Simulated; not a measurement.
Results of a calculation; reference values are marked as such.
Mo III, configuration [Kr] 4d4. Level of theory: Dirac Kohn-Sham, exchange-only LDA, spin-unpolarised, spherical densities, finite nucleus; open shells fill j = l - 1/2 first; Fermi nuclear charge, rms radius 4.4091 fm (a radial shooting solver on a logarithmic mesh with Libxc functionals).

Normalised radial functions P(r) = r R(r) (large component), r in bohr:

```
   r/bohr * 4d5/2 (the largest magnitude, 0.786, reaches the edge; | marks zero)
 0.003732                             *
 0.004978                             *
 0.006639                             *
 0.008785                             *
  0.01172                             *
   0.0155                             *
  0.02068                             *
  0.02736                             *
  0.03649                             |*
  0.04867                             |*
  0.06439                             | *
  0.08589                             |  *
   0.1136                             |     *
   0.1516                             |        *
   0.2022                             |           *
   0.2675                             |            *
   0.3567                             |          *
    0.472                             |   *
   0.6296                      *      |
   0.8397           *                 |
    1.111   *                         |
    1.482  *                          |
    1.961      *                      |
    2.615              *              |
     3.46                     *       |
    4.615                          *  |
    6.155                            *|
    8.144                             *
```

4d5/2 (empty): eigenvalue -19.487 eV, 1 radial node at r = 0.528 bohr, <r> = 1.76 bohr, 90 % of the charge inside 2.78 bohr.

The run behind this took 0.1 s of wall time on one thread (processor not recorded).
